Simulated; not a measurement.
Input:
A basis named .json is the Basis Set Exchange file of that set.

Input:
```yaml
crystal:
  periodic: [false, false, false]
  atoms:
    - {symbol: C, position_ang: [-1.04934839, -0.01000115, -0.04078540]}
    - {symbol: Si, position_ang: [0.75946497, 0.00723832, 0.02951840]}
    - {symbol: H, position_ang: [-1.40732725, -0.61205719, -0.89091039]}
    - {symbol: H, position_ang: [-1.45130815, 1.00896482, -0.15684383]}
    - {symbol: H, position_ang: [-1.47778377, -0.43823725, 0.87920906]}
basis:
  gaussian:
    orbitals: aug-cc-pV_Q+d_Z.json
    fitting: {mean_field: def2-universal-jkfit, correlation: aug-cc-pVQZ-RIFIT.json}
total_charge: 1
magnetization: {spin_polarized: false}
correlation: {method: mp2, electrons: outside_noble_gas}
```

Predict the final energy.

-328.52683 Eh (RI-MP2/aug-cc-pV(Q+d)Z). The basis has 307 functions.
